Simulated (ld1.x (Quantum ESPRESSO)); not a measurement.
**PBE TM dataset for plutonium (Pu), non-relativistic all-electron reference.**

- Element: Pu
- Generator: ld1.x (Quantum ESPRESSO) 7.5
- Type: norm-conserving Troullier–Martins (Kleinman–Bylander form)
- Functional: PBE
- Relativity: non-relativistic
- Frozen core: [Rn]
- Valence charge: 8
- Reference configuration: 5f6 6d0 7s2 7p0
- Partial waves: 7p (bound, empty): rc 4.05 bohr; 6d (bound, empty): rc 2.50 bohr; 5f (bound): rc 1.70 bohr; 7s (bound): rc 3.35 bohr
- Local potential: the s channel
- Core correction: Bessel-smoothed model core inside 1.60 bohr

(1) Estimate the cutoffs (Ry, on a coarse ladder) from which the occupation-weighted sum of valence levels, in a spherical-Bessel basis at the reference potential, stays within 10 and 1 mRy of its value at 400 Ry.

(2) Does the potential have ghost states?

(3) Which valence shell sets the plane-wave cutoff?

Results:

(1) 100 Ry and 120 Ry.

(2) No extra level below or beside the all-electron valence levels (p, d, f, s tested). The logarithmic derivative shows an extra or strongly shifted pseudo pole above the reference energy (s near 1.76 Ry).

(3) 5f: its level needs 110 Ry to come within 1 mRy, against 8 Ry for 7s.

Its largest configuration-test error is -6976 meV (5f4 6d0 7s0 7p0), which is poor. 2 of 7 tests not solved or not reliable (1 of them converged, to errors over 20 eV).

Run time: the run behind this took 4.5 s (wall time) on one thread (processor not recorded).
